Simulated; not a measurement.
Reactions of C₄H₆S, SMILES `C#CSCC`.

Gas-phase electronic energies from the program, PBE0-D4/def2-TZVP geometries. CCSD(T)/CBS is the MP2 limit (def2-TZVPP, def2-QZVPP) plus CCSD(T) − MP2 in def2-TZVPP, frozen cores. This one scheme is used for every species, atoms too. For atomizations the MP2-based limit and the directly extrapolated one differ by several kJ/mol either way, and by 10 to 25 for some Ge, Se and Sn compounds, so smaller differences from it don't rank the levels. DFT in def2-TZVPP. No spin–orbit coupling; open shells (•) take unrestricted orbitals. Spin–orbit coupling would lower the free atoms: a little for C, S. Bonds to As are less sure, by a few kJ/mol each and by 10 to 20 or more in all where they break to atoms, as the def2 sets lack core-valence functions. Scalar relativity is left out up to krypton. One conformer a species, not always the lowest.

| reaction | CCSD(T)/CBS(def2) (kJ/mol) |
| --- | --- |
| `C#CSCC` + H₂ → `C#CSC` + CH₄ | -61 |
| `C#CSCC` → `CC(C)=C=S` | ? |
| `C#CSCC` + `N[AsH][SiH3]` → `C#CN[AsH][SiH3]` + `CCS` | 30 |
| `C#CSCC` → `CCC1=CS1` | 46 |
| `C#CSCC` + H₂O → `C#CSCO` + CH₄ | 45 |
| `C#CSCC` → 4 C• + 6 H• + S• | ? |
| `C#CSCC` → `C=CC(C)=S` | -84 |
| `C#CSCC` + `C=C=N` → `C#CN=C=C` + `CCS` | 42 |
| `C#CSCC` → `CC1C=CS1` | ? |
| `C#CSCC` → `C1=CSCC1` | -138 |

(1) Fill in the missing values. (Estimate.)

Largest T1 diagnostic: 0.017, for `C=CC(C)=S`.

Answers

(1) Computed: `C#CSCC` → `CC(C)=C=S`: -69.9 kJ/mol; `C#CSCC` → 4 C• + 6 H• + S•: +4405.8 kJ/mol; `C#CSCC` → `CC1C=CS1`: -63.5 kJ/mol.

Wall times of runs on species here (2 to 11 atoms): PBE0-D4/def2-TZVPP single point (16 runs), 0.05 to 6 s each; PBE0-D4/def2-TZVP relaxation (16 runs), 0.15 to 49 s each; MP2/def2-QZVPP single point (12 runs), 8 to 48 s each; PBE0-D4/def2-TZVP vibrational analysis (12 runs), 0.15 s to 5.2 min each. They ran on 2 to 4 threads of various AMD EPYC, Arm Neoverse and Intel Xeon processors (where recorded). Some hosts were shared, and the program was a development build.
